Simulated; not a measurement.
The numbers below are computed, except where a source is named.
Minus the highest occupied eigenvalue as an estimate of the ionisation energy, Ag20+ to Ag39+. The LB94 potential has the -1/r tail that LDA and GGA lack but no energy functional. Level of theory: scalar-relativistic Kohn-Sham, LB94 model potential, spin-polarised, spherical densities, finite nucleus; open shells are filled with parallel spins first (spin-orbit coupling, left out, can overturn this in heavy ions); Fermi nuclear charge, rms radius 4.5454 fm (a radial shooting solver on a logarithmic mesh with Libxc functionals).

| species | configuration | HOMO | -e(HOMO) (eV) | <r> (bohr) | IE, NIST (eV) | kind |
|---|---|---|---|---|---|---|
| Ag20+ | [Ar] 3d9 | 3d down | 944.43 | 0.331 | 946 | theory |
| Ag21+ | [Ar] 3d8 | 3d down | 1009.4 | 0.326 | 1013 | theory |
| Ag22+ | [Ar] 3d7 | 3d down | 1075.8 | 0.321 | 1082 | theory |
| Ag23+ | [Ar] 3d6 | 3d down | 1143.5 | 0.316 | 1149 | theory |
| Ag24+ | [Ar] 3d5 | 3d up | 1227.3 | 0.311 | 1231 | theory |
| Ag25+ | [Ar] 3d4 | 3d up | 1299.2 | 0.306 | 1308 | theory |
| Ag26+ | [Ar] 3d3 | 3d up | 1372.4 | 0.302 | 1382 | theory |
| Ag27+ | [Ar] 3d2 | 3d up | 1446.9 | 0.298 | 1460 | theory |
| Ag28+ | [Ar] 3d1 | 3d up | 1522.7 | 0.294 | 1535 | theory |
| Ag29+ | [Ar] | 3p | 1756.3 | 0.327 | 1747 | semi-emp. |
| Ag30+ | [Ne] 3s2 3p5 | 3p down | 1825.8 | 0.324 | 1811 | semi-emp. |
| Ag31+ | [Ne] 3s2 3p4 | 3p down | 1895.9 | 0.321 | 1888 | semi-emp. |
| Ag32+ | [Ne] 3s2 3p3 | 3p up | 1977.8 | 0.318 | 1979 | semi-emp. |
| Ag33+ | [Ne] 3s2 3p2 | 3p up | 2050.0 | 0.315 | 2077 | semi-emp. |
| Ag34+ | [Ne] 3s2 3p1 | 3p up | 2122.8 | 0.312 | 2131 | semi-emp. |
| Ag35+ | [Ne] 3s2 | 3s | 2307.3 | 0.321 | 2302 | semi-emp. |
| Ag36+ | [Ne] 3s1 | 3s up | 2382.6 | 0.318 | 2372.0 | semi-emp. |
| Ag37+ | [Ne] | 2p | 5582.6 | 0.115 | 5558 | semi-emp. |
| Ag38+ | [He] 2s2 2p5 | 2p down | 5778.6 | 0.114 | 5753 | semi-emp. |
| Ag39+ | [He] 2s2 2p4 | 2p down | 5974.3 | 0.113 | 5966 | semi-emp. |

Reference values: NIST Atomic Spectra Database (exp. = measured, semi-emp. = semi-empirical, theory = theoretical value adopted there). Open shells are spherical and high-spin; term and fine-structure splittings are not resolved.

Run times: 20 timed runs behind this took 0.05 to 0.11 s of wall time each (median 0.08 s), on one thread (processor not recorded).
